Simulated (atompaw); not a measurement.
How hard is this Zn PAW (atompaw) potential?

```
Element                 : zinc
Generator               : atompaw 4.2.0.5
Type                    : PAW
Functional              : PBE
Relativity              : scalar-relativistic
Frozen core             : [Ne] 3s2
Valence charge          : 18
Reference configuration : 3p6 3d10 4s2 4p0
Partial waves           : 4s (bound): rc 1.85 bohr; 4s channel at 2.2 Ry: rc 1.85 bohr; 3p (bound): rc 1.20 bohr; 4p (bound, empty): rc 1.05 bohr; 3d (bound): rc 0.80 bohr; 3d channel at 0.3 Ry: rc 0.80 bohr
Local potential         : troulliermartins scheme with l = 3 at 0 Ry, radius 1.40 bohr
Core correction         : smooth core density matched at 1.30 bohr
Augmentation charge     : sinc compensation charge, radius 1.40 bohr; PAW radius 1.85 bohr; waves and projectors: custom rrkj gramschmidtortho
```

The pseudo-atom Hamiltonian at the reference potential is diagonalised in spherical Bessel functions j_l(qr) that vanish at 20 bohr, with q² up to the cutoff. All-electron valence levels (Ry): 4s -0.4394, 3p -6.1300, 4p -0.0820, 3d -0.7453.

Task: How do the lowest levels (Ry) of each channel move with the cutoff, and are there ghosts?

Result:

```csv
cutoff (Ry),s #1,s #2,s #3,p #1,p #2,p #3,d #1,d #2,f #1,Σ f·Δε (mRy)
8,-0.4372,0.0050,0.0994,-2.4115,-0.0086,0.0765,0.0654,0.1512,0.1142,30420.1
25,-0.4394,0.0047,0.0991,-5.7588,-0.0568,0.0564,0.0651,0.1493,0.1142,10329.1
50,-1.4792,-0.4395,0.0047,-6.1235,-0.0717,0.0528,0.0640,0.1405,0.1142,8129.6
100,-1.5272,-0.4395,0.0047,-6.1298,-0.0817,0.0508,-0.5705,0.0665,0.1142,1747.1
180,-1.5294,-0.4395,0.0047,-6.1299,-0.0820,0.0507,-0.7435,0.0663,0.1142,16.1
400,-1.5294,-0.4395,0.0047,-6.1300,-0.0820,0.0507,-0.7451,0.0663,0.1142,0.0
```

Result: ghost state, extra bound levels that the all-electron valence spectrum of the same l lacks: s at -20.8 eV (a true bound ghost makes a file unfit for plane-wave use); 10 mRy is reached at 230 Ry and 1 mRy at 300 Ry.

Cost: the atompaw run behind this took 5.1 s (wall time) on one thread (processor not recorded).
